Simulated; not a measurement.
The oxygen ion O4+, configuration [He] 2s2.

Calculated with a radial shooting solver on a logarithmic mesh with Libxc functionals: scalar-relativistic Kohn-Sham, LDA (Slater exchange, Perdew-Wang correlation), spin-polarised, spherical densities, finite nucleus; Fermi nuclear charge, rms radius 2.6991 fm.

Energy parts (hartree):
total: -67.86615
kinetic: 67.76168
electron-nucleus: -146.94420
Hartree: 16.79869
exchange-correlation: -5.48232

Orbitals (lengths in bohr, moments of r in powers of bohr; r(max) is where P^2 peaks; r(90%) holds 90 % of the orbital's charge):
orbital,occ.,eigenvalue (hartree),<r^4>,r(90%),r(max)
1s,2,-22.65473,0.007517,0.357,0.1297
2s,2,-3.75807,1.784,1.44,0.7843
2p,0,-3.28061,1.529,1.38,0.6642
3s,0,-1.31760,59.01,3.43,2.202
3d,0,-1.08436,44.36,3.22,1.768

The highest occupied level is 2s at -102.26 eV. The density falls to 0.001 e/bohr^3 at r = 2.13 bohr. Summed over all electrons, <r^2> = 2.153 bohr^2, which gives a Langevin (diamagnetic) susceptibility term of -1.71 x 10^-6 cm^3/mol.

The run behind this took 0.04 s of wall time on one thread (processor not recorded).
